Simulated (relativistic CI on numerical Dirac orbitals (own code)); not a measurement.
Method of calculation: Dirac-Coulomb-Breit CI, orbitals from a KLI potential per configuration, model QED, unscaled Slater integrals (own radial code, finite nucleus).

The strongest absorption lines from the ground level of an ion, among the configurations computed and to levels below about 983 eV (vacuum wavelength in nm, gf): 2.5936 (0.098), 2.8510 (1.1), 3.4049 (2), 4.1703 (9.9), 5.1547 (0.9).

Which ion is it?
A. Cn34+
B. Mc37+
C. Mc39+
D. Og40+

B. Mc37+ has 78 electrons and the ground level 5s2 5p6 5d10 1S_0; the strongest line goes to 5s2 5p6 5d9 5f 1P°_1. The pattern of lines fixes the number of electrons, and along that sequence the line energies rise steadily with the charge (about as its square where n changes within one kind of shell, about linearly where n is kept but much faster in heavy ions where fine structure, which grows about as Z⁴, sets the gap, and irregularly where shells cross), which fixes Z. Configurations outside the model, such as inner-shell arrays, can give stronger lines. At this charge energies of transitions that change n are usually good to better than 1 %, and those within a shell (Δn = 0) to a few per cent.

LS names give the leading component of a level, which can be under half, so a name can repeat, a term be missing and a line seem to break the LS rules.

Timing: the calculation behind this took 1.1 s of wall time on one thread of Intel Xeon Platinum 8375C (Ice Lake). The host was shared with other jobs, which can slow a run.
